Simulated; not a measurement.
[Cu(CN)2]- (CuC₂N₂⁻). The state is a singlet with charge -1. Geometry r2SCAN-D4/def2-SVPD.

```csv
atom,x (Å),y (Å),z (Å)
Cu1,-0.003,0.000,0.003
C2,-1.388,0.469,-1.149
N3,-2.257,0.767,-1.878
C4,1.386,-0.469,1.151
N5,2.262,-0.767,1.872
```

Question: Estimate the orbital energies around the gap (eV) with PBE-D4/def2-SVPD, r2SCAN-D4/def2-TZVPD, r2SCANh-D4/def2-TZVPD, PBE0-D4/def2-SVPD, PBE0-D4/def2-TZVPD.

Answer: 
| orbital | PBE-D4/def2-SVPD | r2SCAN-D4/def2-TZVPD | r2SCANh-D4/def2-TZVPD | PBE0-D4/def2-SVPD | PBE0-D4/def2-TZVPD |
| --- | --- | --- | --- | --- | --- |
| HOMO−13 | -16.93 | -18.44 | -19.41 | -19.75 | -20.09 |
| HOMO−12 | -7.10 | -7.89 | -8.51 | -8.86 | -9.10 |
| HOMO−11 | -5.60 | -6.51 | -7.12 | -7.33 | -7.65 |
| HOMO−10 | -3.82 | -4.37 | -5.03 | -5.60 | -5.72 |
| HOMO−9 | -3.78 | -4.15 | -4.72 | -5.36 | -5.44 |
| HOMO−8 | -3.78 | -4.15 | -4.72 | -5.36 | -5.44 |
| HOMO−7 | -3.49 | -3.85 | -4.33 | -4.81 | -4.88 |
| HOMO−6 | -3.49 | -3.85 | -4.33 | -4.81 | -4.88 |
| HOMO−5 | -3.09 | -3.56 | -4.15 | -4.69 | -4.78 |
| HOMO−4 | -1.98 | -2.24 | -3.06 | -4.05 | -4.16 |
| HOMO−3 | -1.98 | -2.24 | -3.06 | -4.05 | -4.16 |
| HOMO−2 | -1.91 | -2.21 | -2.86 | -3.64 | -3.71 |
| HOMO−1 | -1.91 | -2.21 | -2.86 | -3.64 | -3.71 |
| HOMO | -1.66 | -1.85 | -2.41 | -3.08 | -3.16 |
| LUMO | 2.72 | 2.79 | 3.07 | 3.48 | 3.32 |
| LUMO+1 | 2.72 | 2.79 | 3.07 | 3.48 | 3.32 |
| LUMO+2 | 3.79 | 4.15 | 4.27 | 4.25 | 4.16 |
| LUMO+3 | 4.60 | 4.57 | 4.63 | 5.04 | 4.41 |
| LUMO+4 | 5.01 | 5.13 | 5.34 | 6.13 | 5.41 |
| LUMO+5 | 5.01 | 5.13 | 5.34 | 6.13 | 5.41 |

Wall-clock times with 5 atoms in the input: PBE-D4/def2-SVPD single point, 0.8 s; PBE0-D4/def2-SVPD single point, 1.1 s; PBE0-D4/def2-TZVPD single point, 2.2 s; r2SCAN-D4/def2-TZVPD single point, 3.1 s; r2SCANh-D4/def2-TZVPD single point, 3.5 s. They ran on 4 threads of Arm Neoverse V2. Launch command: `dft run in.yaml --threads 4 --pin off --events-out ev --progress --plain --max-ram 3916MiB`. This isn't a like-for-like benchmark. The hosts were shared, so the times are rough. The program was a development build.
